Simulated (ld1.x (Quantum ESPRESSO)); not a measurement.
# Pseudopotential generation for hafnium (Hf): RRKJ, PBE, scalar-relativistic.

| Item | Value |
| --- | --- |
| Element | hafnium (Hf) |
| Generator | ld1.x (Quantum ESPRESSO) 7.5 |
| Type | norm-conserving RRKJ (Kleinman–Bylander form) |
| Functional | PBE |
| Relativity | scalar-relativistic |
| Frozen core | [Kr] 4d10 4f14 |
| Valence charge | 12 |
| Reference configuration | 5s2 5p6 5d2 6s1 6p0 (charge +1) |
| Partial waves | 5s (bound): rc 1.35 bohr; 5p (bound): rc 2.10 bohr; 5f channel at -0.05 Ry: rc 2.50 bohr; 5d (bound): rc 2.30 bohr |
| Local potential | the d channel |
| Core correction | a·sin(br)/r model core, default radius (core density twice the valence density) |
| rho0 | 0.01 |

Occupied shells without a wave of their own: 6s. They enter only through the test configuration that unscreens the potential, and ld1.x also counts them in the model core charge.

All-electron outer shells of the reference configuration (PBE, scalar-relativistic, ld1.x):

```tsv
shell	level (eV)	outermost node (bohr)	outermost maximum (bohr)
5s	-73.94	0.55	1.01
5p	-42.51	0.60	1.16
4f	-23.76	–	0.45
6s	-10.97	1.36	2.78
5d	-9.21	0.67	1.67
6p	-6.36	1.64	3.62
```

Problem. Is a potential produced?

Solution. No. ld1.x (Quantum ESPRESSO) 7.5 stopped with "run_pseudo: Errors in PS-KS equation": the pseudo-atom solver did not find the valence states with the expected number of nodes, which is the usual sign of a ghost state. Before that it printed "Warning: n=2, l=0 expected 1 nodes, found 2".

The run behind this lasted 1 s of wall time on one thread (processor not recorded).
